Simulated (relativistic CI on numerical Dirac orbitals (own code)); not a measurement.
## One change at a time: Mc⁷⁷⁺

Base calculation: Dirac-Coulomb-Breit CI, orbitals from a KLI potential per configuration, QED by a radiative potential, unscaled Slater integrals.

Configuration list (outside the closed core [Ar] 3d10): 4s2.4p6.4d2, 4s2.4p6.4d.4f, 4s2.4p5.4d3, 4s2.4p5.4d2.4f, 4s.4p6.4d3, 4s.4p6.4d2.4f, 4s2.4p6.4f.5s, 4s2.4p6.4d.5s, 4s2.4p6.4d.5p, 4s2.4p5.4d2.5s, 4s2.4p6.4d.5d, 4s2.4p6.4d.5f, 4s2.4p6.5s.5p, 4s2.4p6.4d.5g, 4s2.4p6.4d.6s, 4s2.4p6.4d.7s, 4s2.4p6.4f2, 4s2.4p5.4f3, 4s.4p6.4f3, 4p6.4d4, 4p5.4d5, 4p5.4d4.4f, 4s2.4p6.4f.5p, 4s2.4p5.4f2.5p, 4s.4p6.4f2.5p, 4s2.4p6.5s2, 4s2.4p5.4f.5s2, 4s.4p6.4f.5s2, 4s2.4p6.5p2, 4s2.4p5.4f.5p2, 4s.4p6.4f.5p2, 4s.4p6.4d.5s2, 4s.4p5.4d.4f.5s2, 4p6.4d.4f.5s2, 4p6.4d2.5s2, 4p5.4d3.5s2, 4p5.4d2.4f.5s2. Double excitations out of closed p, d and f shells are left out; levels of such configurations are missing from the list, as are those of other unlisted configurations, and high levels can miss mixing partners. These lack a partner that the ground configuration has and come out too high: 4s2.4p5.4d2.5s.

Variants: (1) valence Slater integrals scaled by 0.9; (2) configuration mixing switched off; (3) QED terms removed. Shifts of the energy above 4s2.4p6.4d2 3F_2, in eV, for the lowest level and the first level of each name with at least 55 % of one term (blank where a level changes its place among those of its configuration and J or its character, or is not in the variant):

```json
{"Level": "4s2.4p6.4d2 3F_2", "Base": "0.000", "Δ(1)": "0.000", "Δ(2)": "0.000", "Δ(3)": "0.000"}
{"Level": "4s2.4p6.4d2 3P_0", "Base": "17.674", "Δ(1)": "-1.659", "Δ(2)": "+0.378", "Δ(3)": "+0.001"}
{"Level": "4s2.4p6.4d2 3F_3", "Base": "181.883", "Δ(1)": "+0.280", "Δ(2)": "+0.001", "Δ(3)": "-0.302"}
{"Level": "4s2.4p6.4d2 1G_4", "Base": "192.400", "Δ(1)": "-0.772", "Δ(2)": "+0.297", "Δ(3)": "-0.301"}
{"Level": "4s2.4p6.4d2 3P_1", "Base": "192.526", "Δ(1)": "-0.703", "Δ(2)": "+0.362", "Δ(3)": "-0.300"}
{"Level": "4s2.4p6.4d2 3F_4", "Base": "369.672", "Δ(1)": "-0.017", "Δ(2)": "+0.141", "Δ(3)": "-0.603"}
{"Level": "4s2.4p6.4d2 1S_0", "Base": "393.673", "Δ(1)": "-2.365", "Δ(2)": "-0.052", "Δ(3)": "-0.603"}
{"Level": "4s2.4p6.4d.4f 3H°_4", "Base": "552.793", "Δ(1)": "+0.558", "Δ(2)": "-3.144", "Δ(3)": "+0.212"}
{"Level": "4s2.4p6.4d.4f 3H°_5", "Base": "627.711", "Δ(1)": "-0.556", "Δ(2)": "-0.506", "Δ(3)": "+0.081"}
{"Level": "4s2.4p5.4d3 3I°_7", "Base": "694.512", "Δ(1)": "+0.407", "Δ(2)": "-3.231", "Δ(3)": "+1.610"}
```

At this charge energies of transitions that change n are usually good to better than 1 %, and those within a shell (Δn = 0) to a few per cent.

Ionisation energy from the two ground configurations alone: base 6245.66 eV.

LS names give the leading component of a level, which can be under half, so a name can repeat, a term be missing and a line seem to break the LS rules.

Timing: 4 timed runs behind this needed 4.9 to 6.6 s of wall time each, on one thread of Intel Xeon 6975P-C (Granite Rapids). The hosts were shared with other jobs, which can slow a run.
